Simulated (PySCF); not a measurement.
Work out the structure from these simulated measurements.

Formula: C5H10GeN2Si.

| Property | Result |
| --- | --- |
| Valence photoelectron | vertical ionisation energy: 8.16 eV [ΔSCF wB97X-D/def2-SVPD] |
| NMR, other nuclei | isotropic shieldings of nuclei other than C and H, by class: -106 (1 N), 27 (1 N), 432 (1 Si), 1477 (1 Ge) ppm [GIAO PBE0/pcSseg-1] |
| 13C NMR | chemical shifts (computed TMS as zero) by class: 151.0 (1 C), 136.0 (1 C), 135.7 (1 C), 133.7 (1 C), 117.3 (1 C) ppm [GIAO PBE0/pcSseg-1] |
| Rotational structure | rotational constants A, B, C: 1.503, 0.505, 0.381 GHz [PBE0-D3(BJ)/def2-SVP] |
| Dipole | 2.99 D [wB97X-D/def2-SVPD] |
| 1H NMR | chemical shifts (computed TMS as zero) by class: 7.89 (1 H), 6.68 (1 H), 5.76 (1 H), 5.39 (1 H), 5.23 (3 H), 4.48 (3 H) ppm [GIAO PBE0/pcSseg-1] |

The electronic properties come from PySCF, for the isolated species, density fitting. Levels stand in brackets. One conformer (not necessarily the lowest) at the PBE0-D3(BJ)/def2-SVP geometry, without solvent, vibrations or thermal averaging. The calculation is non-relativistic and has no spin–orbit coupling, an omission that weighs most on germanium. NMR classes are plain means over equivalent atoms (diastereotopic ones count apart unless rotation or inversion swaps them), as if these changed places fast.

Q: Give a SMILES that accounts for the data.

A: Numbering: `[CH2:1]=[CH:2][c:3]1[cH:4][n:5]([GeH3:6])[n:7][c:8]1[SiH3:9]`. 5 carbons fall into 5 classes; from least to most shielded: substituted aromatic carbon [C8] (151.0 ppm), aromatic CH next to a ring nitrogen [C4] (136.0 ppm), alkene CH carbon [C2] (135.7 ppm), substituted aromatic carbon [C3] (133.7 ppm), terminal =CH2 carbon [C1] (117.3 ppm). Hydrogen classes from least to most shielded: 1 H on an aromatic CH next to a ring nitrogen, C4 (7.89 ppm), 1 H on an alkene CH carbon, C2 (6.68 ppm), 1 H on a terminal =CH2 carbon, C1 (5.76 ppm), 1 H on a terminal =CH2 carbon, C1 (5.39 ppm), 3 H on a germanium bonded to N and 3 H, Ge6 (5.23 ppm), 3 H on an SiH3 silicon, Si9 (4.48 ppm). The other shieldings belong to: -106 ppm, pyridine-type nitrogen [N7]; 27 ppm, pyrrole-type nitrogen [N5]; 432 ppm, SiH3 silicon [Si9]; 1477 ppm, germanium bonded to N and 3 H [Ge6]. The first electron is taken from the HOMO, whose largest Löwdin shares are 0.23 on the terminal =CH2 carbon, 0.19 on a substituted aromatic carbon, 0.15 on the alkene CH carbon and 0.12 on the aromatic CH next to a ring nitrogen. By its constants the optimised geometry is an asymmetric top. Structure: `C=Cc1c[n]([GeH3])nc1[SiH3]`. Computed isomers that give other values at the same levels: `[SiH3][NH][GeH2][c]1ccncc1` (rotational constant A: 1.727 GHz; this holds for the one conformer computed). The assignments are read from this structure; whether some other isomer fits the data as well wasn't checked. NMR values of atoms bound to Ge lack the spin–orbit term that these neighbours bring.

Shape of the structure used: `[CH2:1]=[CH:2][c:3]1[cH:4][n:5]([GeH3:6])[n:7][c:8]1[SiH3:9]`: C1–C2–C3–C4 -3°.

Wall time of the runs with 19 atoms in the input: PBE0/pcSseg-1 NMR shielding, 2 min; TDDFT wB97X-D/def2-SVPD, 11 min; PBE0-D3(BJ)/def2-SVP geometry optimisation (2 runs), 10 to 16 min each. They ran on one thread of Arm Neoverse N1 or Intel Xeon at 2.5 GHz. This isn't a like-for-like benchmark. The hosts were shared with other jobs, which can slow a run.
